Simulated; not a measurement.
Compare A (`C[O][Al]([SH])[Br]`) with its isomer B (`O[CH2][Al]([SH])[Br]`).

Computed with an electronic-structure code on PBE0-D4/def2-TZVP structures; ΔE is electronic, products minus reactants. CBS: MP2 limit from def2 TZ/QZ plus the TZ coupled-cluster correction, frozen cores. Functionals use def2-TZVPP. B3LYP here is the variant with VWN-RPA as its local correlation; programs differ in this. For Br outer-core shells are correlated without core-valence functions, which leaves a few kJ/mol of doubt a bond. Scalar relativity is left out up to krypton. One conformer a species, not always the lowest.

Which is lower in electronic energy at CCSD(T)/CBS, and by how much? (An estimate is asked.)

The program gave: A, by 153.1 kJ/mol.

Give E(B) − E(A) in kJ/mol with B2PLYP, B3LYP, r2SCAN-D4, PBE0-D4, PBE-D4, CCSD/def2-TZVPP, BLYP-D4. (An estimate is asked.)

The calculation gave: B2PLYP 158.4, B3LYP 155.2, r2SCAN-D4 154.8, PBE0-D4 145.2, PBE-D4 140.6, CCSD/def2-TZVPP 157.3, BLYP-D4 151.5. None reverses the order clearly.

Does the order hold for the free energy at 298.15 K (harmonic terms from PBE0-D4)? (An estimate is asked.)

The calculation gave: Yes: G(B) − G(A) = +148.3 kJ/mol, for one conformer each. Modes under 60 cm⁻¹, often nearly free rotors, make the harmonic entropy too high.

Largest T1 diagnostic: 0.010.

At CCSD(T), def2-SVP lies +9.0 kJ/mol from the extrapolated value and def2-TZVPP +2.3 kJ/mol. In def2-TZVPP, CCSD(T) changes the Hartree–Fock value by −13.8 kJ/mol (the triples alone add −1.9 kJ/mol) and MP2 changes it by −10.1 kJ/mol.

Wall-clock times of runs on species here (9 atoms): BLYP-D4/def2-TZVPP single point (2 runs), 1.8 to 1.9 s each; PBE-D4/def2-TZVPP single point (2 runs), 2 to 2.5 s each; r2SCAN-D4/def2-TZVPP single point (2 runs), 3.8 to 4.7 s each; CCSD(T)/def2-SVP single point (2 runs), 5 to 6.5 s each; CCSD(T)/def2-TZVPP single point (2 runs), 67 s to 3 min each; PBE0-D4/def2-TZVP vibrational analysis (2 runs), 2 to 2.3 min each. They ran on 4 threads (processor not recorded). The program was a development build.
